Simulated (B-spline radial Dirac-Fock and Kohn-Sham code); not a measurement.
# Hs⁵⁺: non-radiative channels of the 3s vacancy

System: hassium as Hs⁵⁺, configuration [Rn] 5f14 6d3 (predicted ground configuration).

Input of the calculation (task.json; shells as n, l, electrons):

```json
{"items": [{
  "Z": 108,
  "q": 5,
  "cfg": [[1, 0, 2], [2, 0, 2], [2, 1, 6], [3, 0, 2], [3, 1, 6], [3, 2, 10], [4, 0, 2], [4, 1, 6], [4, 2, 10], [4, 3, 14], [5, 0, 2], [5, 1, 6], [5, 2, 10], [5, 3, 14], [6, 0, 2], [6, 1, 6], [6, 2, 3]],
  "A": 269,
  "rrms": 5.9666,
  "do": ["binding", "quiet", "decay"],
  "holes": ["K", "L1", "L2", "L3", "M1", "M2", "M3", "M4", "M5", "N1", "N2", "N3", "N4", "N5", "N6", "N7"]
}]}
```

Launch: `python xray_run.py task.json out`

Level of theory: independent-particle rates on relativistic LDA orbitals of the hole state (multipoles up to L = 3, Coulomb Auger matrix elements, transition energies from Dirac-Fock); a radial B-spline solver. Kinetic energies are configuration averages from the vacuum level; the two-hole energies are estimated from single-hole states.

```
transition  kinetic energy (eV)  width (meV)  share (%)
   M1-M3N2                63.35         1010        4.9
   M1-M2O4                148.6          264        1.3
   M1-M2O5                173.2          319        1.5
   M1-M4N1                574.8          582        2.8
   M1-M3N3                669.3          370        1.8
   M1-M5N1                948.1          759        3.6
   M1-M3N4               1027.3          175        0.8
   M1-M3N5               1129.8          624        3.0
   M1-M4N3               1412.2          306        1.5
   M1-M3N6               1602.8         4120       19.8
   M1-M3N7               1633.2         4740       22.7
   M1-M5N3               1785.8          302        1.4
   M1-M3O1               1831.5          224        1.1
   M1-M4N5               1873.6          178        0.9
   M1-M3O2               1934.6          252        1.2
   M1-M5N4               2144.5          216        1.0
   M1-M5N5               2248.4          273        1.3
   M1-M4N6               2351.0          210        1.0
   M1-M4N7               2377.5          219        1.1
   M1-M3O6               2458.9          515        2.5
   M1-M3O7               2463.9          579        2.8
   M1-M5N6               2720.7          288        1.4
   M1-M5N7               2752.4          384        1.8
   M1-N1N5               5206.7          224        1.1
```

Coster-Kronig rates are the weakest part of this model and often come out 1.5 to 2.5 times too large. The listed channels hold 82 % of the non-radiative rate. Summed by principal shells, of 20.8 eV in all: MMN 72.3 %, MMO 15.6 %, MNN 6.8 %, MNO 2.5 %, MMP 2.2 %, MNP 0.3 %.
